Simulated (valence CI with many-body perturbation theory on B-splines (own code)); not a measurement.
**Mt68+: key properties**

Computed by configuration interaction combined with many-body perturbation theory (CI+MBPT): five valence electrons over a frozen Dirac-Fock core [Kr], radial functions for each j: 7 s, 7 p, 8 d, 6 f, 4 g, 1 h, with the one-electron correlation potential Σ1 (screened to all orders), the two-electron term Σ2, the three-electron term Σ3, Breit, model QED; selected single and double excitations, second order for the rest (own B-spline code, finite nucleus).

The last digits are not significant, and no measured levels were compared; by estimate large intervals hold to a few tenths of a per cent, small ones and those within an open d or f shell to about a per cent. The list stops below the first excitations out of the core. Only levels of the ground parity were solved; by the run's estimate the other parity begins above the list, which can be wrong where configurations are misplaced.

Levels are named by their leading jj configuration (3d3/2^4 stands for four electrons in 3d with j = 3/2), which in mixed levels can hold well under half, so a name can repeat and another be missing.

Rates and lifetimes use the calculated energies. Strong lines usually hold to 10 to 20 %, long lifetimes can be off by a factor of two.

**Question.** What is the ground level?

**Answer.** (4d3/2^4 4d5/2) J=5/2, composition 29 % 4d5 2D + 21 % 4d5 4P + 21 % 4d5 2F, g = 1.213.

**Question.** How well does LS coupling describe the low levels?

**Answer.** Among the lowest 10 levels the leading LS term, summed over configurations, holds 40 % on average. For single configurations the figures are 40 % in LS and 99 % in jj coupling. Terms mix most in the J = 5/2 level at 1029500 cm⁻¹, where the leading one holds 28 %.

**Question.** What is the ionisation energy?

**Answer.** 4925.7 eV; NIST lists 4920 ± 50 eV (theoretical).

Cost: the run behind this needed 3.1 min on one thread of Intel Xeon Platinum 8259CL (Skylake/Cascade Lake). The host was shared, so the time is rough.
